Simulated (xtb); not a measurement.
C4H10O, charge +1, doublet, at a GFN2-xTB geometry (a state made from the parent by changing its charge; the spin is typed, not shown lowest), atoms displaced at random by about 0.06 Å a coordinate; xtb with GFN2-xTB.

Starting point, a job that works:

xtb was given this input:
```
$ xtb mol.xyz --gfn 2 --chrg 1 --uhf 1 --ohess --json

# file mol.xyz
15

C     -0.18113741    -1.34528082    -0.62306822
C     -0.17968218    -0.15681933     0.15871974
C     -0.42106347     1.02398464    -0.99339101
C      1.39717727     0.28455839     0.40989659
O     -0.81187350     0.04163272     1.12636909
H      0.57532516    -1.46831133    -1.53328323
H      0.20082358    -2.28754367     0.03965047
H     -1.22760554    -1.66803898    -0.98436072
H     -0.31723280     1.93746470    -0.40995807
H      0.23474526     1.21531838    -1.96077398
H     -1.30210300     1.01639156    -1.26606820
H      1.98927761     0.30021236    -0.43672274
H      1.68539933    -0.41684934     1.24205842
H      1.46504824     1.36797369     0.97594232
H     -1.43963875    -0.72427745     1.31919130
```

It converges to -17.21696 Eh.

Edit:
```diff
-$ xtb mol.xyz --gfn 2 --chrg 1 --uhf 1 --ohess --json
+$ xtb mol.xyz --gfn 2 --chrg 1 --uhf 1 --ohess --gnf2 --json
```

What does the program do after this edit?

An option is misspelt. The program ignores the option; the run is otherwise unchanged.

Edit:
```diff
-$ xtb mol.xyz --gfn 2 --chrg 1 --uhf 1 --ohess --json
+$ xtb mol.xyz --gfn 3 --chrg 1 --uhf 1 --ohess --json
```

What does the program do after this edit?

--gfn 3 names no method. The program accepts it and gives the same energy as the correct input, -17.21696 Eh, so here the slip does no harm.

Edit:
```diff
-$ xtb mol.xyz --gfn 2 --chrg 1 --uhf 1 --ohess --json
+$ xtb mol.xyz --gfn 2 --chrg 1 --uhf 1 --hess --json
```

What happens when this is run?

--hess was run on a geometry that wasn't optimised. The run ends without an error, but with the wrong result: -17.11190 Eh against -17.21696 Eh for the correct input (65.9 kcal/mol). Signs: gap 8.78 eV in place of 11.74 eV; gradient norm 0.446 Eh/bohr in place of 0.001 Eh/bohr.
